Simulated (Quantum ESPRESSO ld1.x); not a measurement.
The numbers below are computed, except where a source is named.
All-electron atom: the actinium ion Ac+ in [Hg] 6p5 7s2 7p1 (not the ground configuration).

Level of theory: scalar-relativistic Kohn-Sham, LDA (Slater exchange, Perdew-Zunger correlation), spin-polarised, spherical densities, point nucleus; open shells are filled with parallel spins first (ld1.x of Quantum ESPRESSO 7.5).

Energy parts (eV):
| part | energy |
|---|---|
| total | -699055.0 |
| kinetic | 812051.4 |
| electron-nucleus | -1760431.2 |
| Hartree | 261063.0 |
| exchange-correlation | -11738.0 |

Orbitals (lengths in bohr, moments of r in powers of bohr; <r^-3> diverges for s and p1/2; r(90%) holds 90 % of the orbital's charge):
orbital  occ.  eigenvalue (eV)   <1/r>  r(90%)      <r>  <r^-3>
1s up       1      -107057.158   115.9  0.0264  0.01432       -
1s down     1      -107057.113   115.9  0.0264  0.01432       -
2s up       1       -19775.443   27.29  0.0939  0.06019       -
2s down     1       -19775.418   27.29  0.0939  0.06019       -
2p up       3       -16607.169   23.15  0.0910  0.05564   41300
2p down     3       -16607.135   23.15  0.0910  0.05564   41300
3s up       1        -4940.762   10.08   0.228   0.1553       -
3s down     1        -4940.733   10.08   0.228   0.1553       -
3p up       3        -4054.041   8.905   0.238   0.1588    9887
3p down     3        -4054.009   8.905   0.238   0.1588    9887
3d up       5        -3246.179   8.295   0.223   0.1443    1131
3d down     5        -3246.149   8.295   0.223   0.1443    1131
4s up       1        -1236.508   4.385   0.483   0.3378       -
4s down     1        -1236.463   4.385   0.483   0.3378       -
4p up       3         -946.563   3.883   0.524   0.3628    2553
4p down     3         -946.515   3.883   0.524   0.3628    2553
4d up       5         -641.970   3.506   0.559   0.3775   263.9
4d down     5         -641.919   3.506   0.559   0.3775   263.9
4f up       7         -314.031   3.154   0.590   0.3788   57.71
4f down     7         -313.977   3.154   0.590   0.3787   57.72
5s up       1         -275.753   1.949    1.01   0.7134       -
5s down     1         -275.641   1.949    1.01   0.7133       -
5p up       3         -187.949   1.682    1.15   0.8043   576.1
5p down     3         -187.824   1.683    1.15   0.8041   576.3
5d up       5          -92.958   1.374    1.40   0.9599   46.88
5d down     5          -92.758   1.375    1.40   0.9586   46.99
6s up       1          -52.998  0.8316    2.23    1.577       -
6s down     1          -52.370  0.8332    2.23    1.575       -
6p up       3          -31.660  0.6751    2.74    1.910   97.29
6p down     2          -30.991  0.6746    2.74    1.913   97.21
7s up       1          -11.469  0.3433    5.23    3.682       -
7s down     1          -11.010  0.3429    5.24    3.689       -
7p up       1           -7.057  0.2681    6.64    4.674   15.00
7p down     0           -6.620  0.2657    6.74    4.726   14.78

The highest occupied level is 7p up at -7.057 eV. Spin moment in Bohr magnetons: 2. The density falls to 0.001 e/bohr^3 at r = 5.51 bohr.

Time and hardware: the calculation behind this took 2.1 s on one thread (processor not recorded).
